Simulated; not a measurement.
Values are calculated unless marked as measured or tabulated.
Ionisation ladder of neptunium, from Np66+ to Np87+. Each ion is in the ground configuration listed by NIST, and IE = E(next ion) - E(this ion). Code: a radial shooting solver on a logarithmic mesh with Libxc functionals. Model: non-relativistic Kohn-Sham, PBE, spin-polarised, spherical densities, point nucleus; open shells are filled with parallel spins first (spin-orbit coupling, left out, can overturn this in heavy ions); relativity is left out, which matters for an element this heavy.

\begin{tabular}{lrrrrrrrrr}
species & configuration & E (hartree) & IE, Delta-SCF (eV) & -e(HOMO) (eV) & HOMO & <r> HOMO (bohr) & IE, NIST (eV) & kind & error (eV) \\ \hline
Np66+ & [Ar] 3d9 & -22341.7441 & 7801.7 & 7717.7 & 3d down & 0.134 & 7770 & theory & +31.7 \\
Np67+ & [Ar] 3d8 & -22055.0361 & 7970.3 & 7885.9 & 3d down & 0.133 & 7950 & theory & +20.3 \\
Np68+ & [Ar] 3d7 & -21762.1324 & 8139.4 & 8054.8 & 3d down & 0.132 & 8130 & theory & +9.4 \\
Np69+ & [Ar] 3d6 & -21463.0135 & 8308.8 & 8224.1 & 3d down & 0.132 & 8310 & theory & -1.2 \\
Np70+ & [Ar] 3d5 & -21157.6702 & 8528.2 & 8440.7 & 3d up & 0.131 & 8480 & theory & +48.2 \\
Np71+ & [Ar] 3d4 & -20844.2657 & 8703.6 & 8615.8 & 3d up & 0.130 & 8890 & theory & -186.4 \\
Np72+ & [Ar] 3d3 & -20524.4131 & 8879.8 & 8791.6 & 3d up & 0.129 & 9070 & theory & -190.2 \\
Np73+ & [Ar] 3d2 & -20198.0873 & 9056.4 & 8968.0 & 3d up & 0.129 & 9270 & theory & -213.6 \\
Np74+ & [Ar] 3d1 & -19865.2705 & 9233.2 & 9144.8 & 3d up & 0.128 & 9450 & theory & -216.8 \\
Np75+ & [Ar] & -19525.9565 & 9713.8 & 9638.7 & 3p & 0.149 & 9970 & theory & -256.2 \\
Np76+ & [Ne] 3s2 3p5 & -19168.9815 & 9863.0 & 9788.7 & 3p down & 0.148 & 10130 & theory & -267.0 \\
Np77+ & [Ne] 3s2 3p4 & -18806.5235 & 10009.6 & 9936.9 & 3p down & 0.148 & 10300 & theory & -290.4 \\
Np78+ & [Ne] 3s2 3p3 & -18438.6761 & 10203.7 & 10127.3 & 3p up & 0.147 & 10470 & theory & -266.3 \\
Np79+ & [Ne] 3s2 3p2 & -18063.6982 & 10355.4 & 10279.8 & 3p up & 0.147 & 11730 & theory & -1374.6 \\
Np80+ & [Ne] 3s2 3p1 & -17683.1447 & 10504.5 & 10430.5 & 3p up & 0.146 & 11930 & theory & -1425.5 \\
Np81+ & [Ne] 3s2 & -17297.1130 & 10813.1 & 10747.6 & 3s & 0.155 & 12320 & theory & -1506.9 \\
Np82+ & [Ne] 3s1 & -16899.7379 & 10969.5 & 10903.7 & 3s up & 0.155 & 12500 & theory & -1530.5 \\
Np83+ & [Ne] & -16496.6161 & 25392 & 25193 & 2p & 0.0564 & 25870 & theory & -477.6 \\
Np84+ & [He] 2s2 2p5 & -15563.4613 & 25789 & 25592 & 2p down & 0.0561 & 26300 & theory & -511.2 \\
Np85+ & [He] 2s2 2p4 & -14615.7410 & 26177 & 25985 & 2p down & 0.0559 & 26770 & theory & -593.0 \\
Np86+ & [He] 2s2 2p3 & -13653.7528 & 26704 & 26500 & 2p up & 0.0556 & 27210 & theory & -506.2 \\
Np87+ & [He] 2s2 2p2 & -12672.4075 & 27109 & 26907 & 2p up & 0.0554 & 31910 & theory & -4801.4 \\
\end{tabular}

Reference values: NIST Atomic Spectra Database (exp. = measured, semi-emp. = semi-empirical, theory = theoretical value adopted there). The ionisation energy per charge of the ion left behind rises most, in proportion, at Np83+ ([Ne]), from 132.16 to 302.29 eV. Relativity is left out here, which matters for elements this heavy. Open shells are spherical and high-spin; term and fine-structure splittings are not resolved.

Run times: 23 timed runs behind this took 0.06 to 0.12 s of wall time each (median 0.1 s), on one thread (processor not recorded).
